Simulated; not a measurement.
Computed with an electronic-structure code on PBE0-D4/def2-TZVP structures; ΔE is electronic, products minus reactants. CBS: MP2 limit from def2 TZ/QZ plus the TZ coupled-cluster correction, frozen cores. One conformer a species, not always the lowest.

`OC(O)C[SiH3]` + `OC[SiH2]Cl` → `[SiH3]OC[SiH2]Cl` + `CC(O)O`  (ligand exchange at the Si–C bond)

```csv
species,CCSD(T)/CBS(def2) energy (Eh)
`OC(O)C[SiH3]`,-520.34260
`OC[SiH2]Cl`,-865.12709
`[SiH3]OC[SiH2]Cl`,-1155.44019
`CC(O)O`,-230.06544
```

Q: Work out ΔE.

A: ΔE = (-1155.44019) + (-230.06544) − (-520.34260) − (-865.12709) = -0.03594 Eh = -0.98 eV.

Largest T1 diagnostic among the species: 0.011.

From PBE to PBE0 (25 % exact exchange), in def2-TZVPP and without D4, ΔE moves by −0.05 eV. In def2-TZVPP, CCSD(T) changes the Hartree–Fock value by +0.27 eV (the triples alone add +0.04 eV) and MP2 changes it by +0.25 eV.

Wall times of runs on species here (9 to 13 atoms): PBE0-D4/def2-TZVPP single point (4 runs), 3.2 to 5.5 s each; CCSD(T)/def2-TZVPP single point (4 runs), 1.7 to 4.9 min each. They ran on 2 to 4 threads of Arm Neoverse V1. The hosts were shared, and the program was a development build.
